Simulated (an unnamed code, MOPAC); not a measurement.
cubic cage (HSiO1.5)7(trifluoromethylSiO1.5), neutral singlet in the gas phase. 

Z-matrix (Å, degrees):
```
Si
O 1 1.6515
O 1 1.6515 2 111.28
O 1 1.6515 2 111.28 3 -124.72
Si 2 1.6660 1 146.33 3 62.52
O 5 1.6588 2 109.32 1 60.05
O 5 1.6589 6 110.04 2 120.07
Si 6 1.6614 5 148.17 7 59.18
O 8 1.6599 6 109.74 5 -59.53
Si 9 1.6607 8 147.92 6 60.27
O 10 1.6607 9 109.75 8 60.32
Si 11 1.6598 10 147.94 9 -60.34
O 10 1.6607 11 109.75 12 60.34
Si 13 1.6599 10 147.92 11 -60.32
O 14 1.6613 13 109.74 10 60.24
Si 15 1.6588 14 148.19 13 -59.51
O 16 1.6589 15 110.04 14 59.16
O 12 1.6614 11 109.74 10 60.26
Si 18 1.6588 12 148.17 11 -59.51
O 19 1.6588 18 110.04 12 59.15
H 19 1.4786 18 109.58 12 179.70
H 16 1.4786 15 109.58 14 179.70
H 5 1.4786 6 109.58 8 179.72
H 14 1.4792 13 109.31 10 179.95
H 8 1.4792 9 109.31 10 179.98
H 12 1.4792 11 109.31 10 179.96
H 10 1.4794 11 109.19 12 -180.00
C 1 1.9177 2 107.60 5 -179.84
F 28 1.3572 1 111.33 2 179.87
F 28 1.3572 29 107.55 1 122.22
F 28 1.3572 29 107.55 30 115.57
```
Charge 0, multiplicity 1.

All levels are single points at this geometry (PBE-D3(BJ)/def2-SVP); Pople sets use spherical d functions. Orbital energies aren't observables, and empty levels follow the basis.

```
level                           HOMO (eV)  LUMO (eV)  gap (eV)  dipole (D)  vertical IE, Delta-SCF (eV)
------------------------------  ---------  ---------  --------  ----------  ---------------------------
PBE-D3(BJ)/def2-SVP in unnamed      -7.39      -0.55      6.84        2.35                            –
PBE0-D3(BJ)/def2-SVP in unnamed     -9.16       0.24      9.40        2.69                            –
AM1 in MOPAC                       -10.80       0.18     10.99        4.01                            –
PM3 in MOPAC                        -7.93       1.29      9.23        4.15                            –
PM6 in MOPAC                       -11.40      -0.49     10.91        3.65                            –
PM7 in MOPAC                       -11.25      -0.43     10.82        3.40                            –
```

The unnamed code is an electronic-structure program.
